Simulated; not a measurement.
Hs1.75+, 106.25 electrons, occupied as [Rn] 5f14 7s2 6d(up 4, down 0.25) (fractional occupations, a model configuration).

All-electron calculation, scalar-relativistic Kohn-Sham, BLYP, spin-polarised, spherical densities, finite nucleus; Fermi nuclear charge, rms radius 5.97 fm (estimated from 0.836 A^(1/3) + 0.57 fm). Program: a radial shooting solver on a logarithmic mesh with Libxc functionals.

Energy parts (eV):
total: -1157189.86
kinetic: 1486238.99
electron-nucleus: -3041433.61
Hartree: 415346.70
exchange-correlation: -17341.93

Orbitals (lengths in bohr, moments of r in powers of bohr):
orbital  occ.  eigenvalue (eV)   <1/r>
1s down     1        -174155.5   170.6
1s up       1        -174155.5   170.6
2s up       1        -34838.17   40.31
2s down     1        -34838.06   40.31
2p up       3        -26849.23   29.84
2p down     3        -26849.13   29.84
3s up       1        -9248.536   14.50
3s down     1        -9248.497   14.50
3p up       3        -7104.510   11.65
3p down     3        -7104.470   11.65
3d up       5        -5697.935   10.56
3d down     5        -5697.859   10.56
4s up       1        -2593.488   6.352
4s down     1        -2593.397   6.352
4p up       3        -1898.528   5.268
4p down     3        -1898.447   5.268
4d up       5        -1362.784   4.727
4d down     5        -1362.687   4.727
4f up       7        -850.0491   4.376
4f down     7        -849.9561   4.376
5s up       1        -656.2751   2.991
5s down     1        -656.0515   2.991
5p up       3        -427.6533   2.478
5p down     3        -427.4570   2.478
5d up       5        -236.4282   2.104
5d down     5        -236.2339   2.105
6s up       1        -123.2171   1.318
6s down     1        -122.2946   1.325
6p up       3         -65.7798   1.013
6p down     3         -64.0940   1.021
5f up       7         -61.2534   1.626
5f down     7         -60.8086   1.633
7s up       1         -22.8709  0.5120
6d up       4         -22.3831  0.6805
7s down     1         -21.3422  0.4970
6d down  0.25         -20.3365  0.6737

The highest occupied level is 6d down at -20.337 eV. The electron density at the nucleus is 2.822e+07 e/bohr^3 (large components only). Spin moment in Bohr magnetons: 3.75. The density falls to 0.001 e/bohr^3 at r = 4.12 bohr. Summed over all electrons, <r^2> = 65.39 bohr^2, which gives a Langevin (diamagnetic) susceptibility term of -51.8 x 10^-6 cm^3/mol.

Time and hardware: the run behind this took 0.39 s of wall time on one thread (processor not recorded).
